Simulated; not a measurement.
Ideal-gas functions of BrFHOSn (`[OH][Sn]([F])[Br]`) radical at 298.15 K and 1 bar, from a frequency run at PBE0-D4/def2-TZVP.

Molar mass 234.62 g/mol, point group C1 (symmetry number 1), electronic degeneracy 2, moments of inertia 109.709, 412.75, 470.785 u Å². Harmonic wavenumbers (cm⁻¹, unscaled): 91, 128, 166, 219, 244, 603, 615, 827, 3860.

Use S(trans) = R[1.5 ln M + 2.5 ln T − 1.1517]; rotational temperatures θ = 24.2544 K / I; S(rot) = R[ln(√π/σ · √(T³/θAθBθC)) + 1.5]; for each mode x = 1.438777 ν̃/T, S = R[x/(eˣ − 1) − ln(1 − e⁻ˣ)] and H = RT x/(eˣ − 1); 1 cm⁻¹ = 0.0119627 kJ/mol; R = 8.31446 J/(mol·K).

By hand: the entropy, in J/(mol·K).

Translation 176.9. Rotation: θ = 0.2211, 0.0588, 0.0515 K, giving 118.7. Vibration, mode by mode: 15.22, 12.45, 10.38, 8.23, 7.42, 1.86, 1.78, 0.78, 0.00, in all 58.1. Electronic 5.8. Sum 359.5 J/(mol·K).

By hand: H − E and G − E in kJ/mol, counted from the electronic energy.

Zero-point energy ½ × 6753 × 0.0119627 = 40.4; thermal vibration 9.1; translation, rotation and pV give 4 RT = 9.9. H − E = 59.4 kJ/mol, and G − E = 59.4 − 298.15 × 359.5/1000 = -47.8 kJ/mol.

Vibration gives 16 % of the entropy, 27.7 J/(mol·K) of it from the modes under 150 cm⁻¹: soft modes count most, and the harmonic formula is weakest for them. The sum counts one conformer and one mirror image; others add a mixing term.

Wall times of runs on this molecule (5 atoms): PBE0-D4/def2-TZVP relaxation, 46 s; PBE0-D4/def2-TZVP vibrational analysis, 2.7 min. They ran on 4 threads (processor not recorded). The program was a development build.
